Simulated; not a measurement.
All-electron atom: Am90+ in [He] 2s2 2p1. All-electron calculation, scalar-relativistic Kohn-Sham, LDA (Slater exchange, VWN5 correlation), spin-polarised, spherical densities, finite nucleus; open shells are filled with parallel spins first (spin-orbit coupling, left out, can overturn this in heavy ions); Fermi nuclear charge, rms radius 5.9048 fm. Program: a radial shooting solver on a logarithmic mesh with Libxc functionals.

Unscreened Slater integrals over Kohn-Sham orbitals (eV). They are taken over the spin-up orbitals. Empty in this configuration: 3s.

\begin{tabular}{lr}
integral & value \\ \hline
F0(2p,2p) & 504.06 \\
F2(2p,2p) & 237.44 \\
F0(2p,2s) & 479.74 \\
G1(2p,2s) & 278.46 \\
F0(2p,1s) & 689.23 \\
G1(2p,1s) & 133.09 \\
F0(2p,3s) & 252.19 \\
G1(2p,3s) & 27.743 \\
F0(2s,2s) & 465.89 \\
F0(2s,1s) & 668.21 \\
G0(2s,1s) & 74.537 \\
F0(2s,3s) & 249.30 \\
G0(2s,3s) & 22.733 \\
F0(1s,1s) & 2017.6 \\
F0(1s,3s) & 298.82 \\
G0(1s,3s) & 18.086 \\
F0(3s,3s) & 193.86 \\
\end{tabular}

Derived for the open shells (J is the average intra-shell exchange parameter used in DFT+U). 2p: J = F2/5 = 47.49 eV.

Run time: the calculation behind this took 0.06 s (wall time) on one thread (processor not recorded).
